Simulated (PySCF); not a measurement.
Magnetic shielding above rings: a mixed set.

NICS = −σ at a ghost point: NICS(0) at the centroid of the ring atoms, NICS(1) 1 Å to either side along the normal of their mean plane, zz for the tensor component along that normal. Level: GIAO PBE0/pcSseg-1 (PySCF, non-relativistic, gas phase) on the GFN2-xTB geometries, one conformer each. Atom numbers follow the mapped SMILES.

Problem. Order these rings by mean NICS(1)zz, lowest (most negative) first (ppm).
A. ring C5–C6–C7–C8–C9–C10 in `[CH:1]1=[CH:2][CH2:3][C:4]([c:5]2[cH:6][cH:7][cH:8][cH:9][cH:10]2)=[CH:11]1`
B. ring C3–C4–C5–C6–C7 in `[CH2:1]=[CH:2][C@H:3]1[CH2:4][C@@H:5]2[C@H:6]([CH2:7]1)[C@:8]2([F:9])[C:10]#[N:11]`
C. ring C3–C4–C5–C6–C7–C12 in `[CH:1]#[C:2][c:3]1[cH:4][cH:5][cH:6][c:7]([S:8](=[O:9])(=[O:10])[Cl:11])[cH:12]1`
D. ring C5–C6–C7–C8–S9 in `[SiH3:1][O:2][CH2:3][SiH2:4][c:5]1[cH:6][cH:7][cH:8][s:9]1`
E. ring C3–C4–P5 in `[CH3:1][O:2][C:3]1=[CH:4][P:5]1[N:6]([CH3:7])[CH3:8]`
F. ring C5–C6–S7–C8–S10 in `[F:1][C:2]([F:3])([F:4])[c:5]1[cH:6][s:7][c:8](=[S:9])[s:10]1`
G. ring C3–C4–C5–C6–C7–C8 in `[CH:1]#[C:2][C:3]1=[CH:4][CH2:5][CH:6]=[CH:7][C@@H:8]1[C:9]#[C:10][CH3:11]`

Solution. D (-28.3), C (-26.6), A (-25.0), E (-15.1), F (-6.8), B (-5.2), G (-0.2).

```csv
SMILES,ring,NICS(0),NICS(1),NICS(1)zz,HOMA,rms pucker (Å),ring atoms with four or more neighbours
[SiH3]OC[SiH2]c1cccs1,5-membered ring with S; formal bonds all aromatic,-12.7,-11.8,-28.3,0.81,0.00,0
C#Cc1cccc(S(=O)(=O)Cl)c1,6-membered carbocycle; formal bonds all aromatic,-9.6,-11.3,-26.6,0.98,0.00,0
C1=CCC(c2ccccc2)=C1,6-membered carbocycle; formal bonds all aromatic,-7.2,-10.2,-25.0,0.98,0.00,0
COC1=CP1N(C)C,"3-membered ring with P; formal bonds 1 double, 2 single",-25.0,-8.3,-15.1,-0.57,0.00,0
FC(F)(F)c1csc(=S)s1,5-membered ring with 2 S; bonds drawn aromatic by RDKit's count,-6.7,-5.4,-6.8,0.50,0.00,0
C=C[C@H]1C[C@@H]2[C@H](C1)[C@]2(F)C#N,5-membered carbocycle; formal bonds all single,-7.5,-4.9,-5.2,–,0.09,5
C#CC1=CCC=C[C@@H]1C#CC,"6-membered carbocycle; formal bonds 2 double, 4 single",0.1,-2.0,-0.2,–,0.11,2
```

NICS(0) gives another order. The isotropic NICS(1) gives the same order. Over the 5 rings with a HOMA value its correlation coefficient with NICS(1)zz is -0.56. HOMA uses Krygowski's 1993 parameters; it is left out where a ring has a four-coordinate atom, a triple bond, no multiple bond or a kind of bond without parameters. NICS(1) and NICS(1)zz are means over the two faces.

Time and hardware: 7 timed runs behind this (PBE0/pcSseg-1 NMR shielding; inputs of 11 to 21 atoms) needed 31 s to 3 min of wall time each (median 76 s), on one thread of various Arm Neoverse and Intel Xeon processors (where recorded). Some machines were shared with other jobs.
